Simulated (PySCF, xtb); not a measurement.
C₄H₉NSi, SMILES N(C)=C1C[SiH2]C1.

The structure is a stationary point at ωB97X-D3(BJ)/def2-SVP. This is a generated structure with no PubChem entry under its InChIKey; it may be hypothetical.

The numbers are results of PySCF 2.14.0 with IEF-PCM-M06-2X/def2-SVP, not measurements.

The values are the electrostatic part of the solvation free energy, E(continuum) − E(gas) at the gas-phase geometry, in a cavity of scaled van der Waals radii (PySCF's table); cavitation and dispersion terms are not included. In vacuum the orbital gap is 9.04 eV. The dipole moment in vacuum is 1.64 D.

Computed values in water (ε = 78.36), n-hexane (ε = 1.88), cyclohexanone (ε = 15.62):
| solvent | ε | ΔG(elec) (kcal/mol) | dipole (D) | gap (eV) |
|---|---|---|---|---|
| water | 78.36 | -3.8 | 2.34 | 9.22 |
| n-hexane | 1.88 | -1.3 | 1.85 | 9.10 |
| cyclohexanone | 15.62 | -3.5 | 2.27 | 9.21 |

For comparison, GFN2-xTB/ALPB(water) (xtb, at the GFN2-xTB geometry, all terms of that model) gives -2.2 kcal/mol.
